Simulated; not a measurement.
The gradient vanishes at this geometry of C2H9FSi2.

```xyz
14

C     -2.3355    -0.1143     0.1963
C     -0.8984    -0.6188     0.0010
Si     0.4021     0.7596     0.0418
Si     2.5979    -0.0380    -0.2526
F      2.9558    -1.1224     0.9111
H     -2.6227     0.5994    -0.5900
H     -2.4546     0.3970     1.1630
H     -3.0576    -0.9445     0.1698
H     -0.6377    -1.3531     0.7806
H     -0.8027    -1.1497    -0.9603
H      0.3230     1.5106     1.3386
H      0.1516     1.7480    -1.0622
H      3.6119     1.0608    -0.1682
H      2.7669    -0.7346    -1.5687
```
Charge 0, spin multiplicity 1.

Question: A frequency calculation with PBE/def2-TZVP, restricted follows. What does it show?

Answer: Minimum. Harmonic wavenumbers (cm⁻¹): 46, 60, 91, 169, 208, 250, 393, 398, 485, 588, 650, 704, 746, 750, 807, 853, 890, 916, 957, 968, 1012, 1213, 1222, 1361, 1402, 1448, 1451, 2125, 2139, 2144, 2155, 2964, 2967, 3004, 3029, 3039.
